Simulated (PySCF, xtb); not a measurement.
silylmethoxysilane (CH8OSi2), SMILES [SiH3]OC[SiH3].

GFN2-xTB (xtb) at its own geometry gives an orbital gap of 5.35 eV and a dipole moment of 1.21 D.

Coordinates come from a B3LYP-D3(BJ)/def2-SVP optimisation. One conformer was computed; it need not be the lowest.

**Question.** What does M06-2X/def2-TZVP run with PySCF give? (The exact figures need the calculation; the answer reports its results.)

**Answer.** gap 9.77 eV (levels -8.98 and 0.79 eV), dipole 0.97 D.
